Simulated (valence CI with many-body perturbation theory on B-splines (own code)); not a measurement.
Results of a calculation; reference values are marked as such.
# Run record, At3+

Method: relativistic CI+MBPT: four valence electrons over a frozen Dirac-Fock core [Xe] 4f14 5d10, a basis of 6 s, 6 p, 5 d, 3 f, 1 g functions for each j, with the one-electron correlation potential Σ1 (screened to all orders), the two-electron term Σ2, the three-electron term Σ3, Breit, model QED; selected single and double excitations, second order for the rest, scaled by the run's own slope (own B-spline code, finite nucleus).

Command, and the settings that its task file holds:

```sh
python run_cv.py task.json out
```

```
atom At  Z=85  mass_number=210  rms_radius_fm=5.5391
core [Xe] 4f14 5d10
valence 6s2 6p2
avg = 1
basis = S
breit = 1
cap = 10000
capref = 1200
cscale = 1
de = 0.0
dress = 0
eps = 2e-08
extrap = 1
h = 0.27
hh = 1
l2 = 3
lcore = 6
maxit = 60
n2 = 5
natural = 1
nlev = 20
nno = [3, 3, 3, 2, 1]
nroot = 26
nsp = [3, 3, 2, 1, 0]
pt2 = 1
qed = 1
rpa = 1
s1 = 1
s2 = 1.2
s3 = 1
screen = 1
tol = 2e-05
whole = 1
```

It took 89 s on 1 thread of Arm Neoverse V1 (shared host).

Log. The first blocks belong to the next ion, which gives the ionisation energy. Fields: 2J, parity (1 odd), roots, reference size, generating configurations, candidates as configurations/state functions, variational space P, stored matrix elements, Davidson steps; e2 is the range of second-order energies in hartree. The first line gives the box (bohr), its intervals, the orbitals and the steps of their self-consistent field. Window is the range of levels sought, series limit the energy at which the first omitted orbital would enter, core excitation an estimate of the first excitation out of the core, left out the lowest levels not solved, and shifts from estimates the range by which levels moved from their first estimate, all in cm⁻¹.

```
rmax 17.7 intervals 63 orbitals 36 references ['6s2 6p2', '6s 6p3', '6s2 6p 6d'] scf 8 t 1.7
2J=1 par=1 roots 2 ref 34 generators 10 cand 1376/1933 P 656/963 nnz 0 it 0
2J=1 par=1 roots 2 ref 34 generators 27 cand 1944/2782 P 1206/1788 nnz 0 it 6
   second order: generators 66 cand 1963/2855 e2 -0.00001 -0.00001
reference levels 258, estimated 86, window 176277 1/cm; series limit 235933, core excitation 291377
2J=0 par=0 roots 4 ref 16 generators 24 cand 5003/8078 P 2318/3520 nnz 8.1e+05 it 5
2J=0 par=0 roots 4 ref 16 generators 73 cand 13271/25173 P 4600/7719 nnz 2.6e+06 it 6
   second order: generators 178 cand 17880/34755 e2 -0.00005 -0.00003
2J=2 par=0 roots 4 ref 30 generators 28 cand 7445/28619 P 1178/3540 nnz 1.2e+06 it 6
2J=2 par=0 roots 4 ref 30 generators 80 cand 15154/63507 P 3005/9999 nnz 6.7e+06 it 8
   second order: generators 184 cand 19260/90731 e2 -0.00015 -0.00009
2J=4 par=0 roots 4 ref 34 generators 24 cand 7039/36324 P 1050/3547 nnz 1.4e+06 it 5
2J=4 par=0 roots 4 ref 34 generators 61 cand 14097/81161 P 2408/9985 nnz 8.2e+06 it 7
   second order: generators 177 cand 21308/142303 e2 -0.00026 -0.00017
2J=4 par=1 roots 9 ref 40 generators 43 cand 9579/51788 P 972/3553 nnz 1.4e+06 it 6
2J=4 par=1 roots 9 ref 40 generators 111 cand 17604/106748 P 2474/9999 nnz 8.5e+06 it 9
   second order: generators 275 cand 23339/150104 e2 -0.00048 -0.00012
2J=2 par=1 roots 8 ref 35 generators 45 cand 9683/40443 P 1224/3548 nnz 1.2e+06 it 7
2J=2 par=1 roots 8 ref 35 generators 125 cand 17741/79928 P 3061/10000 nnz 7.2e+06 it 10
   second order: generators 274 cand 21292/103020 e2 -0.00033 -0.00013
2J=6 par=1 roots 4 ref 30 generators 27 cand 7747/48439 P 871/3533 nnz 1.4e+06 it 7
2J=6 par=1 roots 4 ref 30 generators 72 cand 15138/99791 P 2315/9993 nnz 9e+06 it 8
   second order: generators 166 cand 18152/129505 e2 -0.00039 -0.00018
2J=0 par=1 roots 4 ref 13 generators 27 cand 6651/11230 P 2274/3518 nnz 9.2e+05 it 5
2J=0 par=1 roots 4 ref 13 generators 74 cand 13332/24018 P 4679/7625 nnz 2.8e+06 it 7
   second order: generators 182 cand 17768/34183 e2 -0.00006 -0.00003
2J=8 par=1 roots 2 ref 17 generators 16 cand 6299/36955 P 801/3517 nnz 1.8e+06 it 5
2J=8 par=1 roots 2 ref 17 generators 42 cand 11677/74478 P 2065/9997 nnz 8.7e+06 it 7
   second order: generators 100 cand 16625/121607 e2 -0.00012 -0.00011
2J=6 par=0 roots 3 ref 21 generators 25 cand 7958/50754 P 840/3516 nnz 1.5e+06 it 5
2J=6 par=0 roots 3 ref 21 generators 64 cand 14133/95515 P 2039/9992 nnz 9.1e+06 it 8
   second order: generators 149 cand 19077/137342 e2 -0.00033 -0.00021
2J=8 par=0 roots 2 ref 10 generators 19 cand 6610/42202 P 806/3506 nnz 1.7e+06 it 5
2J=8 par=0 roots 2 ref 10 generators 55 cand 12935/86716 P 2115/9996 nnz 9.1e+06 it 6
   second order: generators 122 cand 17388/125251 e2 -0.00023 -0.00018
left out: unestimated 258677, estimated 211073, shifts from estimates -37 to 9
operators 8.2
```

The Davidson iterations converged.

No measured spectrum was set against this ion. As an estimate, levels hold to about 250 cm⁻¹ or 0.2 % of their energy and the worst to 1 %, as in measured heavy ions of charge 2 to 7; those with d or f electrons hold less well.

* Valence energy: -9.247548 hartree
* Ionisation energy: 39.727 eV (NIST: 39.65 eV (semi-empirical))
* Reference configurations for the orbitals: 6s2 6p2, 6s 6p3, 6s2 6p 6d
* Radial orbitals: 36
* Box radius: 17.7 bohr
* Largest variational space: 10000
* Lowest levels: (6s^2 6p1/2^2) J=0 0.000, (6s^2 6p1/2 6p3/2) J=1 3.324, (6s^2 6p1/2 6p3/2) J=2 3.933, (6s^2 6p3/2^2) J=2 7.807, (6s^2 6p3/2^2) J=0 9.408, (6s 6p1/2^2 6p3/2) J=2 14.238, (6s 6p1/2^2 6p3/2) J=1 16.056, (6s 6p1/2 6p3/2^2) J=2 [a] 17.167, (6s^2 6p1/2 6d3/2) J=2 17.217, (6s^2 6p1/2 6d5/2) J=3 17.905, (6s^2 6p1/2 7s) J=0 17.994, (6s^2 6p1/2 7s) J=1 18.082, (6s^2 6p1/2 6d3/2) J=1 18.922, (6s^2 6p1/2 6d5/2) J=2 19.112 eV

Levels are named by their leading jj configuration (3d3/2^4 stands for four electrons in 3d with j = 3/2), which in mixed levels can hold well under half, so a name can repeat and another be missing. Letters in brackets count levels of one name in rising energy.
